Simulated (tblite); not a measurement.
Record of a relaxation.

Compound: C3H12B2Si.
SMILES with atom numbers: `[BH2:1][CH2:2][BH:3][SiH:4]([CH3:5])[CH3:6]` (hydrogens: H7, H8 on B1; H9, H10 on C2; H11 on B3; H12 on Si4; H13, H14, H15 on C5; H16, H17, H18 on C6)

Computed with GFN2-xTB (tblite), gas phase: L-BFGS steps from a force-field or distance-geometry start until the largest atomic force falls under 0.01 eV/Å. 9 of its 188 geometries are shown.

Step 0: E = -452.8580 eV, largest atomic force 2.228 eV/Å
```
atom  x, y, z in Å  |  force x, y, z in eV/Å
B1      3.155    0.310    0.295   -0.410  -0.067  -1.498
C2      1.651    0.799    0.464    1.004  -0.765   1.115
B3      0.737   -0.401    0.975   -0.155  -0.143  -1.701
Si4    -1.164   -0.182    0.563    0.638  -0.972   1.900
C5     -1.535    1.339   -0.399   -0.489   1.967  -0.423
C6     -1.791   -1.746   -0.275    0.411  -0.917   0.242
H7      3.411   -0.791    0.589    0.443   0.226   0.461
H8      3.763    0.791   -0.607    0.185   0.042   0.517
H9      1.600    1.592    1.233   -0.206   0.107  -0.780
H10     1.310    1.125   -0.532    0.017   0.404   0.747
H11     1.203   -1.488    0.887   -0.075   0.226   0.657
H12    -1.860   -0.129    1.878   -0.368   0.081  -0.071
H13    -1.871    2.130    0.324    0.227  -0.572  -0.859
H14    -2.365    1.147   -1.101    0.572   0.461   0.145
H15    -0.631    1.753   -0.911   -1.053  -0.366   0.165
H16    -1.329   -2.585    0.302   -0.576   0.478  -0.599
H17    -1.414   -1.829   -1.307   -0.567  -0.045   0.425
H18    -2.878   -1.829   -0.185    0.403  -0.144  -0.442
```

Step 23: E = -453.7889 eV, largest atomic force 0.161 eV/Å
```
atom  x, y, z in Å  |  force x, y, z in eV/Å
B1      3.297    0.287    0.115   -0.013  -0.039  -0.094
C2      1.792    0.642    0.335   -0.006   0.062   0.149
B3      0.754   -0.446    0.798   -0.067  -0.001   0.056
Si4    -1.194   -0.212    0.623   -0.027   0.003  -0.074
C5     -1.672    1.338   -0.389   -0.027   0.124  -0.060
C6     -1.869   -1.754   -0.283    0.013  -0.057  -0.002
H7      3.805   -0.524    0.784    0.055   0.000   0.007
H8      3.923    0.878   -0.677    0.072  -0.074  -0.066
H9      1.863    1.221    1.266   -0.036   0.052   0.147
H10     1.407    1.353   -0.397   -0.067  -0.035  -0.011
H11     1.156   -1.424    1.310    0.109   0.046   0.025
H12    -1.999   -0.114    1.876    0.136  -0.029  -0.070
H13    -1.952    2.151    0.277   -0.004   0.006  -0.085
H14    -2.504    1.162   -1.065   -0.005  -0.005   0.084
H15    -0.840    1.691   -0.996   -0.060  -0.015   0.020
H16    -1.504   -2.641    0.229   -0.094  -0.059  -0.069
H17    -1.518   -1.803   -1.312   -0.018   0.008   0.037
H18    -2.954   -1.798   -0.300    0.039   0.014   0.004
```

Step 47: E = -453.9132 eV, largest atomic force 0.170 eV/Å
```
atom  x, y, z in Å  |  force x, y, z in eV/Å
B1      3.242    0.250    0.100   -0.079   0.061  -0.019
C2      1.860    0.825    0.554   -0.009  -0.016  -0.001
B3      0.842   -0.343    0.860    0.074  -0.040  -0.039
Si4    -1.092   -0.277    0.511    0.036   0.166  -0.012
C5     -1.702    1.269   -0.440    0.002   0.044  -0.014
C6     -1.898   -1.761   -0.383    0.007   0.031  -0.010
H7      3.915   -0.324    0.864    0.006  -0.002   0.031
H8      3.612    0.365   -1.003   -0.032  -0.005  -0.062
H9      1.999    1.257    1.550   -0.001  -0.019   0.087
H10     1.453    1.611   -0.081   -0.001  -0.053  -0.043
H11     1.277   -1.260    1.448    0.020  -0.050   0.036
H12    -1.786   -0.217    1.822   -0.078  -0.002   0.062
H13    -1.842    2.108    0.236    0.003   0.012  -0.022
H14    -2.651    1.087   -0.936   -0.040   0.003   0.044
H15    -1.005    1.590   -1.209    0.060  -0.031  -0.003
H16    -1.690   -2.703    0.114    0.031  -0.006  -0.001
H17    -1.568   -1.844   -1.413    0.052  -0.028  -0.023
H18    -2.975   -1.626   -0.400   -0.051  -0.065  -0.012
```

Step 70: E = -453.9525 eV, largest atomic force 0.085 eV/Å
```
atom  x, y, z in Å  |  force x, y, z in eV/Å
B1      3.149    0.245    0.056   -0.030  -0.060   0.052
C2      1.806    0.808    0.615    0.028  -0.012  -0.022
B3      0.805   -0.377    0.905    0.029   0.010   0.029
Si4    -1.125   -0.228    0.567   -0.021  -0.026  -0.039
C5     -1.661    1.305   -0.446    0.015  -0.019   0.035
C6     -1.801   -1.748   -0.380   -0.002   0.019  -0.007
H7      3.960   -0.186    0.785   -0.031   0.022  -0.039
H8      3.329    0.184   -1.099    0.005   0.041  -0.015
H9      1.958    1.202    1.625    0.040   0.041   0.009
H10     1.358    1.597    0.011    0.004  -0.010   0.012
H11     1.251   -1.337    1.416   -0.007   0.007   0.005
H12    -1.903   -0.156    1.831   -0.030  -0.008   0.001
H13    -1.663    2.200    0.169    0.019   0.027  -0.006
H14    -2.662    1.188   -0.850   -0.022   0.003   0.005
H15    -0.994    1.486   -1.284    0.009  -0.004  -0.018
H16    -1.541   -2.673    0.125   -0.011   0.002   0.000
H17    -1.391   -1.797   -1.386   -0.009  -0.012   0.007
H18    -2.883   -1.710   -0.467    0.015  -0.021  -0.009
```

Step 94: E = -453.9760 eV, largest atomic force 0.054 eV/Å
```
atom  x, y, z in Å  |  force x, y, z in eV/Å
B1      3.011    0.222   -0.027   -0.008  -0.002  -0.016
C2      1.785    0.835    0.722   -0.014   0.013   0.013
B3      0.768   -0.321    1.066    0.003  -0.006   0.008
Si4    -1.137   -0.247    0.568    0.034  -0.003   0.004
C5     -1.599    1.302   -0.458   -0.015  -0.010  -0.004
C6     -1.722   -1.772   -0.431   -0.005   0.009   0.000
H7      3.904   -0.254    0.561   -0.032  -0.010  -0.007
H8      3.020    0.216   -1.198    0.037  -0.013  -0.013
H9      2.104    1.211    1.697    0.029  -0.005  -0.014
H10     1.324    1.650    0.167   -0.047   0.009   0.026
H11     1.197   -1.222    1.688   -0.021  -0.001   0.005
H12    -2.041   -0.231    1.750    0.027   0.045   0.004
H13    -1.323    2.216    0.063   -0.033  -0.021   0.002
H14    -2.667    1.348   -0.655    0.033   0.011   0.004
H15    -1.091    1.314   -1.419   -0.002  -0.025   0.019
H16    -1.507   -2.695    0.100    0.013   0.015   0.004
H17    -1.241   -1.835   -1.404    0.009   0.015   0.004
H18    -2.794   -1.732   -0.594   -0.008  -0.020  -0.040
```

Step 117: E = -453.9883 eV, largest atomic force 0.058 eV/Å
```
atom  x, y, z in Å  |  force x, y, z in eV/Å
B1      2.877    0.189   -0.113   -0.007  -0.010   0.024
C2      1.761    0.842    0.770    0.012  -0.001   0.002
B3      0.744   -0.287    1.183   -0.007  -0.007  -0.036
Si4    -1.136   -0.234    0.611   -0.055   0.018   0.006
C5     -1.575    1.285   -0.466    0.018  -0.014   0.007
C6     -1.627   -1.759   -0.437   -0.008  -0.004  -0.008
H7      3.720   -0.448    0.393   -0.015   0.011  -0.039
H8      2.866    0.312   -1.278   -0.012  -0.009   0.030
H9      2.227    1.179    1.698    0.014  -0.001   0.011
H10     1.276    1.689    0.288    0.019   0.005  -0.001
H11     1.158   -1.163    1.846    0.007   0.009   0.018
H12    -2.114   -0.183    1.732    0.046  -0.030   0.004
H13    -1.254    2.208    0.007   -0.028   0.033   0.005
H14    -2.646    1.357   -0.631   -0.015   0.020  -0.016
H15    -1.099    1.236   -1.441    0.019  -0.006  -0.006
H16    -1.450   -2.689    0.095    0.015   0.002   0.027
H17    -1.058   -1.798   -1.362    0.017  -0.011  -0.012
H18    -2.679   -1.729   -0.702   -0.019  -0.006  -0.013
```

Step 140: E = -454.0028 eV, largest atomic force 0.076 eV/Å
```
atom  x, y, z in Å  |  force x, y, z in eV/Å
B1      2.588    0.109   -0.248   -0.021   0.008  -0.033
C2      1.804    0.824    0.902   -0.052  -0.004   0.055
B3      0.693   -0.199    1.346   -0.001   0.004  -0.012
Si4    -1.138   -0.165    0.631    0.022  -0.018  -0.003
C5     -1.572    1.308   -0.509   -0.004  -0.002   0.023
C6     -1.417   -1.732   -0.435    0.014  -0.030   0.007
H7      3.437   -0.654    0.004    0.034  -0.021   0.003
H8      2.315    0.317   -1.366   -0.004  -0.008  -0.023
H9      2.480    1.008    1.736    0.030  -0.008   0.043
H10     1.378    1.769    0.569   -0.022   0.019  -0.042
H11     1.012   -1.050    2.091    0.029   0.017   0.004
H12    -2.194   -0.196    1.675   -0.022   0.023  -0.004
H13    -1.322    2.260   -0.047   -0.010  -0.010  -0.020
H14    -2.633    1.329   -0.741    0.004   0.013  -0.005
H15    -1.036    1.248   -1.454    0.023   0.018   0.036
H16    -1.321   -2.634    0.161    0.002  -0.005   0.019
H17    -0.680   -1.791   -1.231   -0.007  -0.006  -0.030
H18    -2.401   -1.743   -0.890   -0.015   0.011  -0.018
```

Step 164: E = -454.0117 eV, largest atomic force 0.031 eV/Å
```
atom  x, y, z in Å  |  force x, y, z in eV/Å
B1      2.516    0.092   -0.296    0.004  -0.001   0.005
C2      1.784    0.817    0.888    0.011   0.007   0.006
B3      0.677   -0.191    1.373    0.015  -0.003   0.003
Si4    -1.143   -0.173    0.635    0.002   0.011   0.014
C5     -1.517    1.330   -0.486   -0.004   0.013  -0.027
C6     -1.396   -1.752   -0.419   -0.009  -0.006  -0.025
H7      3.401   -0.643   -0.083   -0.003   0.008   0.012
H8      2.175    0.264   -1.403   -0.022   0.006   0.021
H9      2.491    1.009    1.696   -0.008  -0.005  -0.029
H10     1.347    1.758    0.554    0.009  -0.007  -0.007
H11     1.004   -1.008    2.151    0.013  -0.006   0.013
H12    -2.238   -0.191    1.638   -0.005   0.006   0.008
H13    -1.461    2.261    0.073   -0.005  -0.023  -0.013
H14    -2.511    1.276   -0.923    0.024  -0.006   0.012
H15    -0.804    1.399   -1.305   -0.015  -0.008   0.019
H16    -1.305   -2.644    0.194    0.001   0.005  -0.001
H17    -0.653   -1.823   -1.209   -0.002   0.007  -0.003
H18    -2.376   -1.774   -0.885   -0.007   0.003  -0.009
```

Step 187: E = -454.0144 eV, largest atomic force 0.008 eV/Å
```
atom  x, y, z in Å  |  force x, y, z in eV/Å
B1      2.446    0.081   -0.312   -0.001   0.003   0.003
C2      1.792    0.807    0.914    0.003   0.001  -0.001
B3      0.676   -0.179    1.423    0.000   0.003   0.000
Si4    -1.129   -0.177    0.645    0.002  -0.008  -0.002
C5     -1.488    1.320   -0.490   -0.002   0.002   0.000
C6     -1.371   -1.741   -0.437   -0.002  -0.003  -0.002
H7      3.403   -0.578   -0.172    0.000  -0.002   0.001
H8      1.970    0.180   -1.376    0.000  -0.003  -0.005
H9      2.532    0.999    1.690    0.000   0.001   0.000
H10     1.350    1.749    0.588   -0.001  -0.003   0.002
H11     0.986   -0.961    2.244    0.003   0.001   0.001
H12    -2.243   -0.196    1.627   -0.003  -0.001   0.002
H13    -1.461    2.254    0.066    0.001   0.002  -0.002
H14    -2.467    1.249   -0.954   -0.001   0.002  -0.001
H15    -0.754    1.393   -1.288    0.000   0.001   0.000
H16    -1.299   -2.643    0.163    0.005   0.002  -0.003
H17    -0.612   -1.802   -1.213   -0.001   0.002   0.006
H18    -2.341   -1.746   -0.924   -0.003   0.002   0.000
```

Task: Summarise the path.

Result: The energy falls by 26.67 kcal/mol from step 0 to step 187; nine tenths of that is first reached at step 44. It falls at every step. The largest force goes from 2.228 to 0.008 eV/Å. Among the bonds Si4–C5 changes most, from 1.838 to 1.913 Å; the atoms move by 0.881 Å rms after alignment.

Task: Follow the three bonds and two angles with the largest change from start to end.

Result: 
| step | E above end (kcal/mol) | largest force (eV/Å) | Si4–C5 (Å) | C5–H13 (Å) | Si4–C6 (Å) | B3–Si4–H12 (°) | C2–B3–Si4 (°) |
| --- | --- | --- | --- | --- | --- | --- | --- |
| 0 | 26.67 | 2.228 | 1.838 | 1.123 | 1.882 | 105.8 | 113.9 |
| 8 | 9.92 | 0.522 | 1.910 | 1.091 | 1.915 | 116.5 | 119.0 |
| 16 | 6.39 | 0.411 | 1.902 | 1.088 | 1.918 | 119.3 | 123.2 |
| 24 | 5.08 | 0.229 | 1.904 | 1.085 | 1.911 | 117.1 | 122.5 |
| 33 | 3.71 | 0.181 | 1.922 | 1.088 | 1.917 | 109.9 | 121.3 |
| 41 | 2.82 | 0.128 | 1.915 | 1.088 | 1.920 | 107.5 | 124.0 |
| 49 | 2.24 | 0.090 | 1.912 | 1.087 | 1.915 | 108.8 | 124.9 |
| 57 | 1.89 | 0.108 | 1.915 | 1.087 | 1.915 | 111.6 | 123.7 |
| 65 | 1.53 | 0.108 | 1.912 | 1.088 | 1.910 | 112.6 | 122.8 |
| 73 | 1.38 | 0.046 | 1.914 | 1.087 | 1.913 | 111.8 | 122.2 |
| 81 | 1.24 | 0.067 | 1.914 | 1.088 | 1.915 | 111.3 | 122.4 |
| 89 | 1.03 | 0.061 | 1.912 | 1.086 | 1.913 | 113.3 | 122.4 |
| 98 | 0.80 | 0.108 | 1.914 | 1.087 | 1.917 | 112.2 | 122.1 |
| 106 | 0.72 | 0.040 | 1.913 | 1.087 | 1.915 | 112.1 | 121.8 |
| 114 | 0.64 | 0.110 | 1.912 | 1.087 | 1.917 | 113.7 | 121.7 |
| 122 | 0.52 | 0.078 | 1.910 | 1.088 | 1.913 | 114.4 | 121.9 |
| 130 | 0.36 | 0.063 | 1.913 | 1.086 | 1.916 | 113.4 | 123.0 |
| 138 | 0.28 | 0.047 | 1.913 | 1.086 | 1.915 | 114.0 | 122.9 |
| 146 | 0.21 | 0.040 | 1.913 | 1.086 | 1.917 | 114.8 | 123.2 |
| 154 | 0.15 | 0.061 | 1.911 | 1.088 | 1.915 | 114.4 | 122.5 |
| 163 | 0.07 | 0.031 | 1.913 | 1.087 | 1.916 | 115.3 | 122.1 |
| 171 | 0.04 | 0.030 | 1.912 | 1.086 | 1.917 | 115.6 | 122.0 |
| 179 | 0.01 | 0.022 | 1.913 | 1.086 | 1.917 | 115.4 | 121.5 |
| 187 | 0.00 | 0.008 | 1.913 | 1.087 | 1.917 | 115.3 | 121.5 |

What follows is the cost of the whole relaxation. Hardware: one thread, Arm Neoverse V2 (aarch64) (shared host). Cost: 1.0 s wall.
